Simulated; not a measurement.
Results at the PBE0-D4/def2-TZVP geometry: LUMO energy (PBE/def2-TZVPP) -2.18 eV; HOMO energy (PBE0/def2-TZVPP) -7.29 eV; HOMO–LUMO gap (PBE0/def2-TZVPP) 6.20 eV.

Each molecule was computed in one conformer, which needn't be the lowest.

(1) Which molecule gave them?
A. `C=N[SiH2][GeH3]`
B. `O[SiH]1C[CH2][AlH]1`
C. `C[SiH](C)[NH][AlH2]`
D. `[SiH3][GeH]1[CH2][NH]1`

Answers

(1) A. The others give `O[SiH]1C[CH2][AlH]1`: -2.53, -6.53, 4.78; `C[SiH](C)[NH][AlH2]`: -1.56, -7.45, 6.65; `[SiH3][GeH]1[CH2][NH]1`: -1.30, -6.34, 5.83.

Wall time of a run on species here: PBE0-D4/def2-TZVP vibrational analysis, 3.5 min. It ran on 4 threads (processor not recorded). Development build of the program.
